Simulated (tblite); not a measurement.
C4H13FSSi2.
Atom-mapped SMILES: `[CH3:1][C@@H:2]([CH2:3][SH:4])[Si@H:5]([F:6])[CH2:7][SiH3:8]` (hydrogens: H9, H10, H11 on C1; H12 on C2; H13, H14 on C3; H15 on S4; H16 on Si5; H17, H18 on C7; H19, H20, H21 on Si8)

The geometry is computed with GFN2-xTB (gas phase).

**Question.** What internal coordinates does the optimisation give?

**Answer.** 
```
                     bond  length (pm)
                    C1–C2        152.7
                    C2–C3        152.5
                    C3–S4        182.9
                   C2–Si5        191.0
                   Si5–F6        162.6
                   Si5–C7        188.7
                   C7–Si8        190.3
    C1–H9, C1–H10, C1–H11        108.8
                   C2–H12        109.8
                   C3–H13        109.1
                   C3–H14        108.8
                   S4–H15        133.0
                  Si5–H16        145.7
                   C7–H17        108.9
                   C7–H18        109.1
Si8–H19, Si8–H20, Si8–H21        146.4
```

Bonds in one row agree within 1 pm and their mean is given. A selection of angles:
```
      angle  degrees
   C2–C1–H9    110.8
  C2–C1–H10    110.2
  H9–C1–H10    108.4
   C1–C2–C3    110.5
  C1–C2–Si5    111.7
  C1–C2–H12    107.8
  C3–C2–Si5    112.5
  C3–C2–H12    105.7
 Si5–C2–H12    108.5
   C2–C3–S4    113.8
  C2–C3–H13    110.6
  C2–C3–H14    111.4
  S4–C3–H13    104.6
  S4–C3–H14    107.1
 H13–C3–H14    109.0
  C3–S4–H15     96.6
  C2–Si5–F6    105.3
  C2–Si5–C7    111.8
 C2–Si5–H16    113.7
  F6–Si5–C7    108.2
 F6–Si5–H16    103.4
 C7–Si5–H16    113.6
 Si5–C7–Si8    113.9
 Si5–C7–H17    109.0
 Si5–C7–H18    109.9
 Si8–C7–H17    108.8
 Si8–C7–H18    108.7
 H17–C7–H18    106.2
 C7–Si8–H19    110.0
 C7–Si8–H20    108.4
H19–Si8–H20    109.6
```

Dihedral angles: C1–C2–C3–S4 67° (synclinal); C1–C2–Si5–F6 -167° (antiperiplanar); C2–Si5–C7–Si8 167° (antiperiplanar); H15–S4–C3–C2 83° (synclinal).

Si8 (SiH3 silicon) is tetrahedral (angles from 108.4° to 110.4°). Si5 (fluorine-bound silicon) is distorted tetrahedral (angles from 103.4° to 113.7°). The C–Si distances run from 1.887 Å (Si5–C7, drawn single) to 1.910 Å (C2–Si5, drawn single), a spread of 0.023 Å. Of the pairs four or more bonds apart, Si5···H15 is among the closest relative to their van der Waals radii: 3.06 Å, 93 % of the sum of Bondi's values.

Point group: C1 (no symmetry element, even within 0.4 Å). Its GFN2-xTB frequencies are all real (lowest 30 cm⁻¹). One conformer, not necessarily the lowest (C1–C2–C3–S4 67°, C2–C3–S4–H 83°, C1–C2–Si5–F6 -167°, C2–Si5–C7–Si8 167°).

Wall-clock times with 21 atoms in the input: GFN2-xTB harmonic vibrations run, 3.7 s; GFN2-xTB geometry optimisation, 5.2 s. They ran on one thread of Intel Xeon at 2.5 GHz. Each time covers all that its run computed. The hosts were shared with other jobs, which can slow a run.
